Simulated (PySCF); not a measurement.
Someone meant to run frozen-core DF-MP2/def2-SVP (PySCF) on HPN (H bound to P), charge +1, singlet, at a GFN2-xTB geometry.

Here is a job for PySCF.
```python
from pyscf import gto, scf, mp

mol = gto.M(
    atom='''
N    -0.000000   -0.000000   -1.070589
P     0.000000    0.000000    0.380437
H     0.000000    0.000000    1.787577
''',
    basis='def2-svp',
    charge=1,
    spin=0,
    verbose=3,
)

mf = scf.RHF(mol)
mf = mf.density_fit(auxbasis='def2-universal-jkfit')
mf.kernel()

pt = mp.MP2(mf)
pt.kernel(6)
print('E(MP2) = %.10f' % pt.e_tot)
```

The log (banner, timings and long lists left out):

```
converged SCF energy = -395.136718793178
E(DFRMP2) = -395.455540727432  E_corr = -0.31882193425355
E(SCS-DFRMP2) = -395.447998382212  E_corr = -0.311279589033973
E(MP2) = -395.4555407274
```

Problem. Find the mistake and give the fix.

Solution. The core count was passed to kernel() in place of the constructor. The run ends without an error, but no orbitals are frozen, so it gives the all-electron result: -395.45554 Eh against -395.44370 Eh for the correct input (-7.43 kcal/mol). Signs: MP2 correlation energy -0.3188 Eh in place of -0.3070 Eh. Mend: mp.MP2(mf, frozen=6).
```diff
-pt = mp.MP2(mf)
-pt.kernel(6)
+pt = mp.MP2(mf, frozen=6)
+pt.kernel()
 print('E(MP2) = %.10f' % pt.e_tot)
```
